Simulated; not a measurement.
Cl3Ge, charge +1, singlet, geometry from GFN2-xTB (a state made from the parent by changing its charge). Base run: BLYP/STO-3G.

Here is a job for the program.
Input:
```yaml
crystal:
  periodic: [false, false, false]
  atoms:
    - {symbol: Cl, position_ang: [-1.50744142, -1.40047527, 0.05473309]}
    - {symbol: Ge, position_ang: [0.00000000, -0.00000000, -0.00000000]}
    - {symbol: Cl, position_ang: [-0.45992853, 2.00558555, -0.05290265]}
    - {symbol: Cl, position_ang: [1.96736995, -0.60511028, -0.00183045]}
basis:
  gaussian:
    orbitals: STO-3G
hamiltonian:
  xc: blyp
total_charge: 1
```

Each row names what was changed in the base input (with any setting that the change needs).

```tsv
change	E (Eh)
base	-3418.20594
functional = b3lyp5	-3418.09627
functional = hf	-3415.36617
functional = wB97X	-3418.51864
functional = hse06	___
functional = pbe; dispersion = d3bj	-3417.47515
functional = B97M-V	___
functional = blyp; dispersion = d4	-3418.21782
functional = BHLYP	-3418.58447
functional = cam_b3lyp	-3418.45287
functional = pbe0	___
functional = r2scan	-3418.51153
functional = b3lyp; dispersion = d3bj	___
```

### Question
Fill in the missing entries.

### Answer

- functional = hse06, E (Eh): -3417.82143
- functional = B97M-V, E (Eh): -3418.15573
- functional = pbe0, E (Eh): -3417.84546
- functional = b3lyp; dispersion = d3bj, E (Eh): -3418.42854

Total energies compare only within one method and basis.
